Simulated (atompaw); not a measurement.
**Plane-wave convergence, PAW (atompaw) potential for C**

- Element: C
- Generator: atompaw 4.2.0.5
- Type: PAW
- Functional: LDA (PW92)
- Relativity: scalar-relativistic
- Frozen core: [He]
- Valence charge: 4
- Reference configuration: 2s2 2p2
- Partial waves: 2s (bound): rc 1.40 bohr; 2s channel at -0.1 Ry: rc 3.00 bohr; 2p (bound): rc 3.00 bohr; 2p channel at 0.6 Ry: rc 2.95 bohr; 3d channel at -0.1 Ry: rc 3.00 bohr
- Local potential: bessel scheme, radius 2.65 bohr
- Core correction: smooth core density matched at 2.35 bohr
- Augmentation charge: sinc compensation charge, radius 2.45 bohr; PAW radius 3.00 bohr; waves and projectors: custom rrkj gramschmidtortho

The pseudo-atom Hamiltonian at the reference potential is diagonalised in spherical Bessel functions j_l(qr) that vanish at 20 bohr, with q² up to the cutoff. All-electron valence levels (Ry): 2s -1.0025, 2p -0.3981.

How do the lowest levels (Ry) of each channel move with the cutoff, and are there ghosts?

| cutoff (Ry) | s #1 | p #1 | p #2 | d #1 | d #2 | f #1 | f #2 | Σ f·Δε (mRy) |
| --- | --- | --- | --- | --- | --- | --- | --- | --- |
| 8 | -0.9974 | -0.3977 | 0.0357 | 0.0737 | 0.1741 | 0.1173 | 0.2543 | 10.7 |
| 10 | -1.0005 | -0.3980 | 0.0352 | 0.0737 | 0.1741 | 0.1173 | 0.2543 | 4.1 |
| 12 | -1.0016 | -0.3980 | 0.0348 | 0.0737 | 0.1741 | 0.1173 | 0.2543 | 1.9 |
| 15 | -1.0020 | -0.3981 | 0.0346 | 0.0737 | 0.1741 | 0.1173 | 0.2543 | 1.0 |
| 18 | -1.0022 | -0.3981 | 0.0345 | 0.0737 | 0.1741 | 0.1173 | 0.2543 | 0.6 |
| 21 | -1.0023 | -0.3981 | 0.0345 | 0.0737 | 0.1741 | 0.1173 | 0.2543 | 0.4 |
| 400 | -1.0025 | -0.3981 | 0.0345 | 0.0737 | 0.1741 | 0.1173 | 0.2543 | 0.0 |

Result: no extra level below or beside the all-electron valence levels (s, p, d, f tested); 10 mRy is reached at 10 Ry and 1 mRy at 15 Ry.

The atompaw run behind this took 1.3 s on one thread (processor not recorded).
